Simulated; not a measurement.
Relaxation of a periodic cell of 13 atoms, LiZn12 (host Zn, host structure hcp, interstitial Li), to a largest force component of 0.03 eV/Å in at most 60 steps.

These are results of DFT PBE-D3(BJ), scalar-relativistic, plane waves, PAW, not measurements. Settings: cutoff 420 eV, k mesh 5x3x4, gaussian smearing 0.1 eV, no spin polarisation.

```xyz
13
Lattice="5.3200 0.0000 0.0000 -3.9900 6.9109 0.0000 0.0000 0.0000 4.9370" Properties=species:S:1:pos:R:3:forces:R:3
Zn 0.000 0.000 0.000 0.02 0.05 0.00
Zn 0.000 1.536 2.468 -0.04 -0.03 0.03
Zn -1.330 2.304 0.000 1.49 -1.03 -1.35
Zn -1.330 3.839 2.468 2.16 1.18 1.94
Zn -2.660 4.607 0.000 -0.04 2.34 -1.91
Zn -2.660 6.143 2.468 0.02 -0.02 -0.02
Zn 2.660 0.000 0.000 -0.01 0.00 0.00
Zn 2.660 1.536 2.468 0.03 -1.87 1.29
Zn 1.330 2.304 0.000 -1.48 -0.99 -1.35
Zn 1.330 3.839 2.468 -2.14 1.19 1.90
Zn 0.000 4.607 0.000 0.03 0.02 -0.03
Zn 0.000 6.143 2.468 -0.02 -0.01 0.00
Li 2.662 3.147 6.199 -0.03 -0.86 -0.50
```

Problem. Where does it end, and by what steps?

Solution. The forces met the threshold. Limits of this set-up: coarse k mesh, a small cell, in which the defect meets its images, a typed lattice constant that wasn't relaxed here. After 17 steps the energy has fallen by 3.537 eV; Zn3 moved furthest, 1.34 Å. Parted: Zn3–Zn11 (2.66 → 4.10 Å), Zn4–Zn8 (2.66 → 4.10 Å). Joined: Zn1–Zn8 (3.94 → 2.61 Å), Zn1–Li13 (4.19 → 2.92 Å), Zn2–Zn7 (3.94 → 2.87 Å), Zn2–Li13 (3.33 → 2.69 Å), Zn3–Zn10 (3.94 → 2.74 Å), Zn4–Zn9 (3.94 → 2.75 Å).

```
step  energy less start (eV)  largest force component (eV/Å)  accepted
   0                  0.0000                           2.344       yes
   1                 -1.0518                           1.504       yes
   2                 -2.1437                           0.427       yes
   3                 -2.4195                           0.203       yes
   4                 -2.5091                           0.118       yes
   5                 -2.5551                           0.118       yes
   6                 -2.5830                           0.284       yes
   7                 -2.6881                           0.153       yes
   8                 -2.7561                           0.112       yes
   9                 -2.8198                           0.084       yes
  10                 -2.9062                           0.176       yes
  11                 -3.0069                           0.233       yes
  12                 -3.0678                           0.250       yes
  13                 -3.1806                           0.178       yes
  14                 -3.3008                           0.204       yes
  15                 -3.4444                           0.173       yes
  16                 -3.5337                           0.038       yes
  17                 -3.5368                           0.019       yes
```

```xyz
13
Lattice="5.3200 0.0000 0.0000 -3.9900 6.9109 0.0000 0.0000 0.0000 4.9370" Properties=species:S:1:pos:R:3
Zn -0.403 0.455 0.462
Zn 0.198 1.542 2.728
Zn -2.130 2.084 -1.056
Zn -0.736 4.075 3.526
Zn -3.056 4.608 -0.254
Zn -2.464 5.701 2.008
Zn 1.987 -0.062 -0.643
Zn 2.654 0.978 1.656
Zn 0.923 2.521 0.141
Zn 1.533 3.635 2.339
Zn -0.199 5.174 0.815
Zn 0.466 6.220 3.112
Li 3.889 3.075 6.176
```

Whether the end is a true minimum wasn't checked by a vibrational analysis.

Time of the run: 98 s on 4 threads of INTEL(R) XEON(R) PLATINUM 8581C CPU @ 2.30GHz (Emerald Rapids) (shared host), peak memory 0.97 GiB.
